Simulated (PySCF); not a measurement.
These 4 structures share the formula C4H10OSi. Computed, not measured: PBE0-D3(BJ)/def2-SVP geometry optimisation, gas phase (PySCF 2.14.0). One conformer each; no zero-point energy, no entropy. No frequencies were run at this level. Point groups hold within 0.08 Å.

Task: Order them by energy at this level, lowest first, and give relative energies in kcal/mol.
A. `[CH3:1][SiH2:2][O:3][CH:4]1[CH2:5][CH2:6]1` with C1–Si2–O3–C4 -178°, Si2–O3–C4–C5 -148°
B. `[CH2:1]1[CH2:2][SiH2:3][CH2:4][CH2:5][O:6]1` with O6–C1–C2–Si3 33°, C1–C2–Si3–C4 24°, C2–Si3–C4–C5 -49°, Si3–C4–C5–O6 15°
C. `[CH3:1]/[CH:2]=[CH:3]/[CH2:4][O:5][SiH3:6]` with C2–C3–C4–O5 0°, C3–C4–O5–Si6 177°
D. `[CH3:1][CH2:2][O:3][SiH:4]1[CH2:5][CH2:6]1` with C1–C2–O3–Si4 -130°, C2–O3–Si4–C5 25°

Result: A (0.0), B (6.2), C (7.4), D (9.4).

Neighbours under 2.5 kcal/mol apart (C1C[SiH2]CCO1 and C/C=C/CO[SiH3]; C/C=C/CO[SiH3] and CCO[SiH]1CC1) can change places with a better method, another conformer or zero-point energy.

```csv
SMILES,E (Eh),E rel (kcal/mol),dipole (D),point group,"A, B, C (MHz)"
C[SiH2]OC1CC1,-522.51640,0.0,0.37,C1,"8551, 1379, 1304"
C1C[SiH2]CCO1,-522.50646,6.2,1.36,C1,"3787, 3139, 1999"
C/C=C/CO[SiH3],-522.50466,7.4,0.77,near Cs,"9584, 1067, 983.3"
CCO[SiH]1CC1,-522.50143,9.4,1.05,C1,"6396, 1547, 1464"
```

Timing: 4 timed runs behind this (PBE0-D3(BJ)/def2-SVP geometry optimisation; inputs of 16 atoms) took 76 s to 2.8 min of wall time each, on one thread of Arm Neoverse N1 (where recorded). Some hosts were shared, so the times are rough.
